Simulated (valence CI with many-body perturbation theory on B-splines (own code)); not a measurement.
**Valence orbitals of Mt⁶⁰⁺**

Calculated by valence CI with perturbative core correlation (CI+MBPT): three valence electrons over a frozen Dirac-Fock core [Kr] 4d10, radial functions for each j: 8 s, 8 p, 9 d, 9 f, 6 g, 3 h, 2 i, with the one-electron correlation potential Σ1 (screened to all orders), the two-electron term Σ2, the three-electron term Σ3, Breit, model QED; selected single and double excitations, second order for the rest (own B-spline code, finite nucleus).

The last digits are not significant, and no measured levels were compared; by estimate large intervals hold to a few tenths of a per cent, small ones and those within an open d or f shell to about a per cent. Core correlation moves these levels by up to 11000 cm⁻¹, and in measured spectra 5 to 20 % of such shifts remained as error; rates that hang on mixing are uncertain with them. Only levels of the ground parity were solved; by the run's estimate the other parity begins above the list, which can be wrong where configurations are misplaced. The start configuration was taken from a lighter ion of the sequence.

These are the spectroscopic orbitals of the CI (the correlating ones are not listed), shaped by the core and the other valence electrons. h is the expectation value of the core's Dirac-Fock operator, without the valence repulsion; Σ1 is computed up to l = 3 at one energy for each symmetry, that of its lowest orbital but kept below the first core excitation, so for empty shells it is not the orbital's own correlation shift; Breit and QED include the response of the core.

```csv
Orbital,h (hartree),Σ1 (cm⁻¹),Breit (cm⁻¹),QED (cm⁻¹),⟨r⟩ (bohr)
5s1/2,-118.74,-23534,29118,20594,0.4067
6s1/2,-76.308,-8241,14258,10355,0.6336
7s1/2,-53.271,-4160,8127,6063,0.9066
5p1/2,-114.76,-23631,43891,4197,0.4076
6p1/2,-74.187,-8617,22507,2200,0.6364
7p1/2,-52.003,-4378,12681,1293,0.9142
5p3/2,-103.49,-15912,18802,4403,0.4549
6p3/2,-68.297,-6736,10092,2399,0.6929
7p3/2,-48.521,-3609,7074,1441,0.9811
5d3/2,-97.59,-17714,16739,-712,0.4522
6d3/2,-65.084,-7526,9233,-364,0.6971
7d3/2,-46.58,-4055,5587,-211,0.9923
5d5/2,-95.514,-16259,11239,119,0.4633
6d5/2,-63.964,-6975,6121,90.0,0.7102
7d5/2,-45.903,-3768,3784,62.5,1.008
4f5/2,-146.66,-34225,15026,-3009,0.2303
5f5/2,-88.847,-18105,6964,-1048,0.4470
4f7/2,-145.15,-32383,6215,-1899,0.2342
5f7/2,-88.206,-17213,3190,-612,0.4511
5g7/2,-82.391,,524,-484,0.4173
5g9/2,-82.174,,-954,-298,0.4194
```

Among the shells of the start configuration 4f3, Σ1 is largest in size for 4f5/2, where it is 0.11 % of h.

Lowest root of each symmetry, sizes in configuration state functions:

| J | Parity | Roots | Reference | Variational | Second order | Change by selected CI (cm⁻¹) | Change by second order (cm⁻¹) |
| --- | --- | --- | --- | --- | --- | --- | --- |
| 1/2 | odd | 2 | 26 | 3417 | 1325 | -5335 | -1 |
| 3/2 | odd | 6 | 49 | 6858 | 1902 | -4917 | -1 |
| 5/2 | odd | 7 | 62 | 9069 | 8082 | -5871 | -1 |
| 7/2 | odd | 7 | 64 | 9793 | 14746 | -4005 | -2 |
| 9/2 | odd | 7 | 55 | 9562 | 2665 | -3150 | -1 |
| 11/2 | odd | 5 | 42 | 8164 | 2545 | -2632 | -1 |
| 13/2 | odd | 3 | 26 | 6290 | 2243 | -3328 | -2 |
| 15/2 | odd | 3 | 16 | 4880 | 1356 | -3488 | -1 |
| 17/2 | odd | 1 | 6 | 2902 | 1256 | -3674 | -1 |

Cost: the calculation behind this took 3.3 min (wall time) on one thread of Intel Xeon Platinum 8259CL (Skylake/Cascade Lake). The host was shared with other jobs.
